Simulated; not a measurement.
`C=[C](C)[GeH3]` + `BO` → `BO[C](=C)[GeH3]` + CH₄  (substitution at a C–C bond)

Gas-phase electronic energies from the program, PBE0-D4/def2-TZVP geometries. CCSD(T)/CBS is the MP2 limit (def2-TZVPP, def2-QZVPP) plus CCSD(T) − MP2 in def2-TZVPP, frozen cores. This one scheme is used for every species. Functionals use def2-TZVPP. For Ge outer-core shells are correlated without core-valence functions, which leaves a few kJ/mol of doubt a bond. Scalar relativity is left out up to krypton. One conformer a species, not always the lowest.

```csv
level,ΔE (kJ/mol)
ωB97X-V,27.1
ωB97M-V,27.9
PBE,24.8
CCSD(T)/def2-TZVPP,31.5
HF/def2-QZVPP,32.8
MP2/def2-QZVPP,36.5
MP2/CBS(def2),36.8
CCSD/CBS(def2),33.9
```

**Question.** What does CCSD(T)/CBS give? (Best estimate.)

**Answer.** Computed: +31.9 kJ/mol. The listed levels differ from it by -4.8, -4.0, -7.1, -0.4, 0.9, 4.6, 4.9, 2.0 kJ/mol.

Largest T1 diagnostic among the species: 0.014.

From PBE to PBE0 (25 % exact exchange), in def2-TZVPP and without D4, ΔE moves by +4.5 kJ/mol.

CCSD(T)/CBS has its own doubt, a few kJ/mol and more with outer-core shells, so smaller differences from it don't rank the levels.

Wall-clock times of runs on species here (5 to 12 atoms): PBE0-D4/def2-TZVPP single point (4 runs), 0.25 to 2.5 s each; CCSD(T)/def2-TZVPP single point (4 runs), 0.55 s to 2 min each. They ran on 2 to 4 threads of AMD EPYC 7B13 or AMD EPYC 9R45 (where recorded). Some hosts were shared, so the times are rough. The program was a development build.
